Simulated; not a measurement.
Reactions of `CB(N)[SiH2]Cl`.

Gas-phase electronic energies from the program, PBE0-D4/def2-TZVP geometries. CCSD(T)/CBS is the MP2 limit (def2-TZVPP, def2-QZVPP) plus CCSD(T) − MP2 in def2-TZVPP, frozen cores. This one scheme is used for every species. Functionals use def2-TZVPP. For Br outer-core shells are correlated without core-valence functions, which leaves a few kJ/mol of doubt a bond. Scalar relativity is left out up to krypton. Each species was taken in one conformer, which may not be the lowest.

| reaction | PBE-D4 (kJ/mol) | B2PLYP (kJ/mol) | CCSD(T)/CBS(def2) (kJ/mol) |
| --- | --- | --- | --- |
| `CB(N)[SiH2]Cl` + H₂O → `CB(N)O` + `[SiH3]Cl` | -112 | -134 | -123 |
| `CB(N)[SiH2]Cl` + `NC(=O)[SiH2]F` → `NB(F)[SiH2]Cl` + `C[SiH2]C(N)=O` | -3 | 2 | 4 |
| `CB(N)[SiH2]Cl` + `C1CNC1` → `CN1CCC1` + `NB[SiH2]Cl` | 56 | 54 | 56 |
| `CB(N)[SiH2]Cl` + `CN[SiH2]F` → `CN([SiH2]F)[SiH2]Cl` + `CBN` | -64 | -80 | -82 |
| `CB(N)[SiH2]Cl` + `O[B-]1(O)OC(C(F)(F)F)=CC(C(F)(F)F)=[O+]1` → `CB(N)[SiH2]O` + `O[B-]1(Cl)OC(C(F)(F)F)=CC(C(F)(F)F)=[O+]1` | 42 | 41 | 39 |
| `CB(N)[SiH2]Cl` + `CO[SiH2][SiH3]` → `CB(N)[SiH2][SiH3]` + `CO[SiH2]Cl` | -29 | -27 | -29 |
| `CB(N)[SiH2]Cl` + CH₃OH → `COB(C)N` + `[SiH3]Cl` | -112 | -133 | -127 |
| `CB(N)[SiH2]Cl` + HBr → `CB(N)Br` + `[SiH3]Cl` | -87 | -103 | -100 |
| `CB(N)[SiH2]Cl` + `CN([SiH2]O)[SiH](O)F` → `CN([SiH2]Cl)[SiH](O)F` + `CB(N)[SiH2]O` | 18 | 20 | 20 |

Largest T1 diagnostic: 0.015, for `NC(=O)[SiH2]F`.

Wall times of runs on species here (2 to 19 atoms): PBE-D4/def2-TZVPP single point (25 runs), 0.25 to 8 s each on 2 to 11 threads, plus one NVIDIA H100 GPU for 5 of the runs; PBE0-D4/def2-TZVP vibrational analysis (14 runs), 0.8 s to 3.2 min each on 2 to 4 threads. They ran on various AMD EPYC and Arm Neoverse processors (where recorded). Some hosts and some GPUs were shared, and the program was a development build.
